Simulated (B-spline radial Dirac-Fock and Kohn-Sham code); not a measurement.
# Magnetic form factor of the 3d shell of Rn⁶⁶⁺

System: Rn⁶⁶⁺ in the configuration [Ar] 3d2.

Input of the calculation (task.json; shells as n, l, electrons):

```json
{"items": [{
  "Z": 86,
  "q": 66,
  "cfg": [[1, 0, 2], [2, 0, 2], [2, 1, 6], [3, 0, 2], [3, 1, 6], [3, 2, 2]],
  "A": 222,
  "rrms": 5.6915,
  "do": ["scatter"],
  "s": [0.0, 0.07, 0.08, 0.1, 0.13, 0.16, 0.2, 0.25, 0.31, 0.38, 0.48, 0.59, 0.74, 0.92, 1.15, 1.43, 1.78, 2.22, 2.77, 3.45, 4.3, 5.35, 6.67],
  "pz": [0, 0.1, 0.2, 0.3, 0.4, 0.5, 0.6, 0.8, 1.0, 1.2, 1.4, 1.6, 1.8, 2.0, 2.5, 3.0, 4.0, 5.0, 7.0, 10.0, 15.0, 20.0, 30.0, 40.0, 60.0, 100.0],
  "hv_scatter": [5000, 8047.8, 17479.3, 20000, 50000, 100000, 200000, 500000]
}]}
```

Run with: `python xray_run.py task.json out`

Method: Dirac-Fock densities. Computed with a radial B-spline solver. ⟨j_K⟩ is the integral of the 3d radial density with the spherical Bessel function j_K(4πsr), s = sin θ/λ.

| s (Å⁻¹) | ⟨j0⟩ | ⟨j2⟩ | ⟨j4⟩ |
| --- | --- | --- | --- |
| 0 | 1.0000 | 0.0000 | 0.0000 |
| 0.07 | 0.9992 | 0.0003 | 0.0000 |
| 0.08 | 0.9990 | 0.0004 | 0.0000 |
| 0.1 | 0.9984 | 0.0006 | 0.0000 |
| 0.13 | 0.9973 | 0.0011 | 0.0000 |
| 0.16 | 0.9958 | 0.0017 | 0.0000 |
| 0.2 | 0.9935 | 0.0026 | 0.0000 |
| 0.25 | 0.9899 | 0.0040 | 0.0000 |
| 0.31 | 0.9845 | 0.0062 | 0.0000 |
| 0.38 | 0.9768 | 0.0092 | 0.0000 |
| 0.48 | 0.9632 | 0.0146 | 0.0001 |
| 0.59 | 0.9449 | 0.0218 | 0.0002 |
| 0.74 | 0.9148 | 0.0335 | 0.0005 |
| 0.92 | 0.8713 | 0.0500 | 0.0011 |
| 1.15 | 0.8063 | 0.0740 | 0.0025 |
| 1.43 | 0.7166 | 0.1054 | 0.0056 |

Radial moments of the shell: ⟨r²⟩ = 0.02207, ⟨r⁴⟩ = 0.0008106, ⟨r⁶⟩ = 4.466e-05 in powers of bohr.
